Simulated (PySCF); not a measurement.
## Spinor energies of Pa⁵⁵⁺ (protactinium, charge +55)

Start: [Kr]. Calculated with PySCF 2.14 in an even-tempered Gaussian basis (16 s from 8.9 bohr⁻², ratio 2.8; 14 p from 12 bohr⁻², ratio 2.8; 8 d from 21 bohr⁻², ratio 2.8; 4 f from 53 bohr⁻², ratio 3): generalised Hartree-Fock with the X2C-1e Hamiltonian and a Gaussian nucleus; one run each with spin-orbit coupling (SO) switched off, then screened by Boettger's factors.

```tsv
spinor shell	electrons	ε, spin-free (eV)	ε, screened SO (eV)	weight of nominal j (screened SO)	rms radius, screened SO (bohr)
1s1/2	2	-116379.7	-116305.3	1.000	0.0155
2s1/2	2	-24335.6	-24311.3	1.000	0.0628
2p1/2	2	-20855.7	-23528.7	1.000	0.0527
3s1/2	2	-8363.1	-8354.6	1.000	0.159
3p1/2	2	-7370.4	-8009.8	1.000	0.151
3p3/2	4	-7370.4	-7132.4	1.000	0.168
3d3/2	4	-6500.3	-6604.5	1.000	0.145
3d5/2	6	-6500.3	-6424.5	1.000	0.150
4s1/2	2	-3919.1	-3916.2	1.000	0.332
4p1/2	2	-3559.8	-3767.2	1.000	0.323
4p3/2	4	-3559.8	-3481.6	1.000	0.346
```

(1) Where does 2p3/2 lie, and what is the 2p spin-orbit splitting (screened SO)?

```tsv
quantity	spin-free	screened SO
E (hartree)	-24836.45402	-24914.90636
M_J	0	0
⟨J²⟩	0.000	0.000
⟨L²⟩	0.000	0.199
⟨S²⟩	0.000	0.199
```

Breit and QED terms are absent; they matter most for the inner s and p1/2 levels.

Densities and radii are taken from the X2C orbitals without a picture-change correction, which distorts them close to the nucleus.

Without spin-orbit coupling the j labels of p, d and f shells carry no meaning; the spin-free column gives the mean over the occupied spinors of each nl shell.

## Answers

(1) At -19894.4 eV, 3634.3 eV above 2p1/2.
